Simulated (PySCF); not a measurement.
An unknown is described by computed data only.

Formula: C4H9ClF2Si.

* Rotational structure: rotational constants A, B, C: 1.680, 1.087, 0.997 GHz [GFN2-xTB]
* Dipole: 3.16 D [PBE0/pcSseg-1]
* NMR, other nuclei: isotropic shieldings of nuclei other than C and H, by class: 247 (2 F), 339 (1 Si), 631 (1 Cl) ppm [GIAO PBE0/pcSseg-1]
* 1H NMR: chemical shifts (computed TMS as zero) by class: 0.30 (9 H) ppm [GIAO PBE0/pcSseg-1]
* 13C NMR: chemical shifts (computed TMS as zero) by class: 146.9 (1 C), -3.8 (3 C) ppm [GIAO PBE0/pcSseg-1]

Electronic properties: PySCF, gas phase, density fitting. Levels stand in brackets. Geometry: GFN2-xTB; no solvent, vibrations or thermal averaging. NMR values are class means; diastereotopic atoms form classes of their own.

**Question.** Propose a structure and show how it fits.

**Answer.** Numbering: `[CH3:1][Si:2]([CH3:3])([CH3:4])[C:5]([F:6])([F:7])[Cl:8]`. Its formula, C4H9ClF2Si, gives 0 degrees of unsaturation, so no ring and no π bond. 4 carbons fall into 2 classes; from least to most shielded: CF2 carbon [C5] (146.9 ppm), Si-methyl carbon [C1/C3/C4] (-3.8 ppm, 3 C). All hydrogens form one class (0.30 ppm): methyl hydrogen. The other shieldings belong to: 247 ppm, fluorine of a CF2 group [F6/F7]; 339 ppm, four-coordinate silicon [Si2]; 631 ppm, chlorine on a fluorinated carbon [Cl8]. The optimised geometry has point group Cs and is an asymmetric top. Structure: `C[Si](C)(C)C(F)(F)Cl` (TMS-CClF2). Computed isomers that give other values at the same levels: `FC(F)(Cl)CCC[SiH3]` (13C chemical shifts (computed TMS as zero) by class: 143.1 (1 C), 50.4 (1 C), 25.7 (1 C), 10.8 (1 C) ppm). The assignments are read from this structure; whether some other isomer fits the data as well wasn't checked.

Shape of the structure used: `[CH3:1][Si:2]([CH3:3])([CH3:4])[C:5]([F:6])([F:7])[Cl:8]`: C1–Si2–C5–F6 179°.

Of two timed runs behind this (PBE0/pcSseg-1 NMR shielding; inputs of 17 atoms), the shorter took 22 s of wall time and the longer 37 s, on one thread of Arm Neoverse V1 (where recorded). Some hosts were shared, so the times are rough.
